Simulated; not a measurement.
Fr II, configuration [Rn]. All-electron calculation, scalar-relativistic Kohn-Sham, PBE, spin-unpolarised, spherical densities, finite nucleus; Fermi nuclear charge, rms radius 5.6951 fm. Program: a radial shooting solver on a logarithmic mesh with Libxc functionals.

Local quantities along the radius. ELF = 1/(1 + alpha^2) is the electron localisation function; alpha = (tau - tau_W)/tau_unif compares the Pauli kinetic energy density with that of the uniform gas. tau is taken from the large components.

```
   r/bohr * ELF (the largest magnitude, 0.999, reaches the edge; | marks zero)
 0.001785 |                                                      *
 0.002095 |                                                      *
 0.002458 |                                                      *
 0.002885 |                                                      *
 0.003413 |                                                      *
 0.004005 |                                                      *
   0.0047 |                                                      *
 0.005515 |                                                      *
 0.006472 |                                                     *
 0.007595 |                                                    *
 0.008913 |                                                   *
  0.01054 |                                               *
  0.01237 |                                         *
  0.01452 |                               *
  0.01704 |                      *
  0.01999 |                  *
  0.02346 |                  *
  0.02754 |                        *
  0.03257 |                                *
  0.03822 |                                      *
  0.04486 |                                        *
  0.05264 |                                     *
  0.06177 |                             *
  0.07249 |                     *
  0.08507 |                   *
   0.1006 |                          *
   0.1181 |                                   *
   0.1386 |                                      *
   0.1626 |                                 *
   0.1908 |                     *
    0.224 |               *
   0.2628 |                        *
   0.3109 |                                    *
   0.3648 |                                      *
   0.4282 |                                 *
   0.5024 |                     *
   0.5896 |                *
   0.6919 |                         *
    0.812 |                                  *
   0.9605 |                                  *
    1.127 |                          *
    1.323 |                   *
    1.552 |                     *
    1.822 |                               *
    2.138 |                                       *
    2.509 |                                         *
    2.968 |                                    *
    3.482 |                          *
    4.087 |            *
    4.796 |   *
    5.628 |*
    6.604 *
     7.75 *
```

On this mesh the ELF has minima near r = 0.020, 0.085, 0.22, 0.59, 1.3 bohr, which separate the shells, and maxima near 0.045 (0.74), 0.14 (0.71), 0.36 (0.72), 0.81 (0.64), 2.5 (0.76).

Self-consistent cycle (total energy in hartree, residual of the potential): 1: -24239.90084, 1e+01; 2: -24247.37531, 7e+00; 3: -24248.45581, 1e+00; 4: -24248.23601, 2e-01; 5: -24248.24406, 4e-02; 6: -24248.25238, 1e-02; 7: -24248.25248, 4e-03; 8: -24248.25247, 6e-04; 9: -24248.25248, 1e-05; 10: -24248.25248, 8e-06; 11: -24248.25248, 2e-06; 12: -24248.25248, 5e-08; 13: -24248.25248, 1e-08.

Cost: the calculation behind this needed 0.22 s of wall time on one thread (processor not recorded).
